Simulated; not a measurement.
`C[SiH]1CCO1` + `[CH3][SnH2][SiH3]` → `C[SiH2][SnH2][CH3]` + `C1C[SiH2]O1`  (formal exchange of groups at a C–Si bond)

Program: an electronic-structure code. Geometries: PBE0-D4/def2-TZVP. ΔE: electronic, gas phase. CCSD(T)/CBS adds triple-zeta CCSD(T) − MP2 to the extrapolated MP2 energy (def2 sets, frozen cores). DFT in def2-TZVPP. B3LYP here is the variant with VWN-RPA as its local correlation; programs differ in this. Elements past krypton have def2 core potentials. For Sn outer-core shells are correlated without core-valence functions, which leaves a few kJ/mol of doubt a bond. Each species was taken in one conformer, which may not be the lowest.

Q: Is it downhill or uphill in electronic energy at CCSD(T)/CBS, and by how much? (An estimate is asked.)

A: Computed: Uphill: ΔE = +3.2 kcal/mol.

Q: What do these levels give: B3LYP-D4, B2PLYP, HF/def2-TZVPP, CCSD/def2-TZVPP, HF/def2-QZVPP, SCS-MP2/def2-QZVPP? (Estimate.)

A: the program gave: B3LYP-D4 3.5, B2PLYP 3.5, HF/def2-TZVPP 3.5, CCSD/def2-TZVPP 3.5, HF/def2-QZVPP 3.5, SCS-MP2/def2-QZVPP 2.8 kcal/mol.

Largest T1 diagnostic among the species: 0.012.

Wall-clock times of runs on species here: PBE0-D4/def2-TZVP vibrational analysis (2 runs), 2 to 2.1 min each. They ran on 2 to 4 threads of Arm Neoverse V2 (where recorded). Some shared hosts; development build.
